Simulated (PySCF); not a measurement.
# Correlation energy of Tl⁻ (thallium, charge -1)

[Xe] 4f14 5d10 6s2 6p2, high-spin 3P determinant. All numbers are calculated (PySCF 2.14, scalar relativity by spin-free X2C-1e, in aug-cc-pVQZ-DK3). Frozen: [Xe] 4f14 5d10; 4 electrons correlated.

```csv
level,correlation energy (mhartree)
CCSD,-47.08
(T),-1.69
CCSD(T),-48.77
```

Diagnostics: T1 = 0.012, D1 = 0.0266, largest double amplitude 0.051.

Problem. Is a single reference adequate?

Solution. Yes, within this model without spin-orbit coupling: T1 lies below 0.03 and no double amplitude reaches 0.07.

Spin-orbit coupling is strong in this species, so the high-spin LS determinant is a model state.
